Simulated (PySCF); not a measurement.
BFGeH4O. Atoms are numbered in the order given.

```xyz
8

B     -0.0082     1.0510     0.0000
F     -1.1716     1.7098     0.0000
Ge     0.0156    -1.0214     0.0000
H     -0.7169    -1.5701     1.2402
H     -0.7169    -1.5701    -1.2402
H      1.4508    -1.5749     0.0000
O      1.1359     1.7555     0.0000
H      0.9823     2.7107     0.0000
```
Charge 0, spin multiplicity 1.

Geometry: PBE0-D3(BJ)/def2-SVP. The structure was generated by enumeration, and PubChem lists no compound with its InChIKey, so it may never have been made. Other conformers were not sampled.

The numbers are results of PySCF with HF/def2-TZVP, not measurements.

ESP charges are fitted to the potential on shells at 1.4 to 2.0 van der Waals radii. Atomic charges (e):

| atom | IAO | Mulliken | meta-Löwdin | ESP fit | Löwdin |
|---|---|---|---|---|---|
| B1 | 0.53 | 0.49 | 0.51 | 0.70 | -0.93 |
| F2 | -0.40 | -0.34 | -0.38 | -0.36 | 0.25 |
| Ge3 | 0.49 | 0.06 | 0.38 | 0.14 | 0.49 |
| H4 | -0.13 | -0.03 | -0.10 | -0.08 | -0.07 |
| H5 | -0.13 | -0.03 | -0.10 | -0.08 | -0.07 |
| H6 | -0.13 | -0.02 | -0.10 | -0.06 | -0.07 |
| O7 | -0.60 | -0.50 | -0.56 | -0.73 | 0.16 |
| H8 | 0.38 | 0.36 | 0.36 | 0.47 | 0.22 |
